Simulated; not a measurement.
Results at the PBE0-D4/def2-TZVP geometry: HOMO–LUMO gap (PBE0/def2-TZVPP) 5.97 eV; HOMO energy (ωB97M-V/def2-TZVPP) -9.04 eV; size of the dipole moment (PBE/def2-TZVPP) 1.86 D.

Each molecule was computed in one conformer, which needn't be the lowest.

Q: Which molecule gave them?
A. `[NH2][ZnH]`
B. `[NH2][Zn][Br]`
C. `C[CH2][Zn][F]`
D. `C[S][Zn][OH]`

A: D. The others give `C[CH2][Zn][F]`: 7.57, -10.28, 2.97; `[NH2][ZnH]`: 6.50, -9.15, 0.92; `[NH2][Zn][Br]`: 6.37, -9.71, 2.14.

Wall-clock times of runs on species here: PBE0-D4/def2-TZVP vibrational analysis (3 runs), 24 to 99 s each. They ran on 2 to 4 threads of Arm Neoverse V1 (where recorded). Some shared hosts; development build.
